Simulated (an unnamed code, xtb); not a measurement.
C3H8SSi2: 5 structures ranked

5 gas-phase structures of C3H8SSi2, from a drawn sample of its isomers (lower ones may exist). Each was relaxed with GFN2-xTB; where two conformers were screened, the lower at r2SCAN-D4/def2-SVP is listed:

A. `C#CC[SiH2]S[SiH3]`, a singlet
B. `CC#C[SiH2]S[SiH3]`, a singlet
C. `[SiH3]C1=CSC[SiH2]1`, a singlet
D. `CS[SiH2]C#C[SiH3]`, a singlet
E. `C[SiH2]C#C[SiH2]S`, a singlet

Problem. Make a reasoned guess at their ranking by r2SCAN-D4/def2-SVP single-point energy.

Solution. Calculated order at r2SCAN-D4/def2-SVP: B (0.0), C (1.6), E (4.0), A (11.0), D (17.6) kcal/mol.

Energies above the lowest of each column, in kcal/mol; the last columns are at PBE0-D3(BJ)/def2-SVP geometries (a dash: not run or not comparable):

```tsv
structure	GFN2-xTB	HF/STO-3G	r2SCAN-D4/def2-SVP	PBE0-D3(BJ)/def2-SVP	CCSD(T)/def2-SVP + ΔMP2/def2-TZVPP
B	0.0	17.8	0.0	0.0	0.0
C	19.3	0.0	1.6	1.3	6.8
E	26.7	14.7	4.0	6.1	2.2
A	8.9	31.0	11.0	9.9	10.7
D	27.1	23.1	17.6	19.4	–
```

CCSD(T)/def2-SVP + ΔMP2/def2-TZVPP puts B lowest of those it was run on; HF/STO-3G picks C. CCSD(T)/def2-SVP + ΔMP2/def2-TZVPP orders those it was run on as B (0.0), E (2.2), C (6.8), A (10.7) kcal/mol. Flexible structures stand in one conformer each, not always the lowest. B keeps a small imaginary mode. Frequencies (GFN2-xTB) were run for A, B, C, E alone. ΔMP2 is the change of the MP2 energy from the smaller to the larger basis.

Over these structures GFN2-xTB departs from r2SCAN-D4/def2-SVP by 8.5 kcal/mol on average once a common shift is removed. The r2SCAN-D4/def2-SVP energy: about 1.8 s on a shared host (unnamed code).

Hardware used for the timed runs behind this: 4 threads of Arm Neoverse V1. The machines were shared, and the unnamed code was a development build.
